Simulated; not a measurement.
Two isomers of C3H9BO: A = `CCCBO`, B = `CCB(C)O`.

Gas-phase electronic energies from the program, PBE0-D4/def2-TZVP geometries. CBS: MP2 limit from def2 TZ/QZ plus the TZ coupled-cluster correction, frozen cores. DFT in def2-TZVPP. B3LYP here is the variant with VWN-RPA as its local correlation; programs differ in this. One conformer a species, not always the lowest.

Q: Which isomer does CCSD(T)/CBS put lower? Give the gap. (An estimate is asked.)

A: Computed: B, by 11.5 kcal/mol.

Q: Give E(B) − E(A) in kcal/mol with B3LYP, PBE0-D4, B3LYP-D4, CCSD(T)/def2-TZVPP, r2SCAN-D4, MP2/def2-TZVPP, PBE-D4. (Estimate.)

A: Computed: B3LYP -11.8, PBE0-D4 -12.2, B3LYP-D4 -12.0, CCSD(T)/def2-TZVPP -11.5, r2SCAN-D4 -12.7, MP2/def2-TZVPP -11.5, PBE-D4 -12.2. None reverses the order clearly.

Largest T1 diagnostic: 0.011.

In def2-TZVPP, CCSD(T) changes the Hartree–Fock value by −0.7 kcal/mol (the triples alone add −0.0 kcal/mol) and MP2 changes it by −0.8 kcal/mol.

Wall-clock times of runs on species here (14 atoms): PBE-D4/def2-TZVPP single point (2 runs), 2.7 to 2.8 s each; CCSD(T)/def2-TZVPP single point (2 runs), 4.1 min each. They ran on 4 threads of Arm Neoverse V1 or Arm Neoverse V2. The hosts were shared, and the program was a development build.
